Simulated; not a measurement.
Reaction (hydrogenolysis of a Ga–N bond): `C[O][Ga]([NH2])[OH]` + H₂ → `C[O][GaH][OH]` + NH₃

Calculated with an electronic-structure code (gas phase, PBE0-D4/def2-TZVP geometries, no zero-point term in ΔE). CBS: MP2 limit from def2 TZ/QZ plus the TZ coupled-cluster correction, frozen cores. This one scheme is used for every species. Functionals use def2-TZVPP. For Ga outer-core shells are correlated without core-valence functions, which leaves a few kJ/mol of doubt a bond. Scalar relativity is left out up to krypton. Each species was taken in one conformer, which may not be the lowest.

`C[O][Ga]([NH2])[OH]`:

Z-matrix (Å, degrees):
```
C
O 1 1.408
H 1 1.096 2 109.7
H 1 1.096 2 109.7 3 118.4
H 1 1.096 2 113.2 3 -120.8
Ga 2 1.771 1 122.4 3 120.3
O 6 1.785 2 115.6 1 1.1
N 6 1.810 2 119.2 1 -175.3
H 7 0.958 6 114.6 2 -176.6
H 8 1.006 6 121.2 2 -161.1
H 8 1.007 6 119.1 2 -15.9
```

H₂:

Z-matrix (Å, degrees):
```
H
H 1 0.746
```

`C[O][GaH][OH]`:

```xyz
9

C    -1.257   -0.155    0.844
O    -0.893   -0.467   -0.481
Ga    0.714   -0.131   -1.143
O     1.803    0.636    0.048
H    -2.105    0.538    0.839
H    -0.443    0.304    1.416
H    -1.570   -1.067    1.363
H     1.069   -0.488   -2.604
H     2.682    0.830   -0.282
```

NH₃:

Z-matrix (Å, degrees):
```
N
H 1 1.013
H 1 1.013 2 107.1
H 1 1.013 2 107.1 3 -114.5
```

```tsv
species	CAM-B3LYP energy (Eh)
`C[O][Ga]([NH2])[OH]`	-2171.97708
H₂	-1.17158
`C[O][GaH][OH]`	-2116.59112
NH₃	-56.55755
```

**Question.** Work out ΔE.

**Answer.** ΔE = (-2116.59112) + (-56.55755) − (-2171.97708) − (-1.17158) = -0.00001 Eh = 0.0 kJ/mol. CCSD(T)/CBS gives +11.2 kJ/mol.

Largest T1 diagnostic among the species: 0.015.

Leaving LDA and LC-ωPBE aside and taking each functional with its dispersion term where it has one, the values, not all of them listed here, spread over 16.4 kJ/mol, from B97M-V to PBE-QIDH. LDA lies +3.3 kJ/mol from PBE without D4. The D4 term adds +6.4 kJ/mol with B3LYP and +3.5 kJ/mol with PBE0; it sums over pairs of atoms, weighted by their polarisabilities, and B3LYP, whose exchange is more repulsive, gets the larger term.

B3LYP here is the variant with VWN-RPA as its local correlation; programs differ in this.

Wall times of runs on species here (2 to 11 atoms): PBE0-D4/def2-TZVPP single point (4 runs), 0.05 to 3.9 s each on 2 to 4 threads; CCSD(T)/def2-TZVPP single point (4 runs), 0.1 s to 5.8 min each on 2 to 4 threads, plus one NVIDIA H100 GPU for one of the runs; B97M-V/def2-TZVPP single point (4 runs), 0.15 to 13 s each on 2 to 4 threads; PBE0-D4/def2-TZVP vibrational analysis (4 runs), 0.15 s to 3.4 min each on 2 to 4 threads, plus one NVIDIA H100 GPU for one of the runs. They ran on AMD EPYC 7R13 or Arm Neoverse V1 (where recorded). Some hosts and some GPUs were shared with other jobs. The program was a development build.
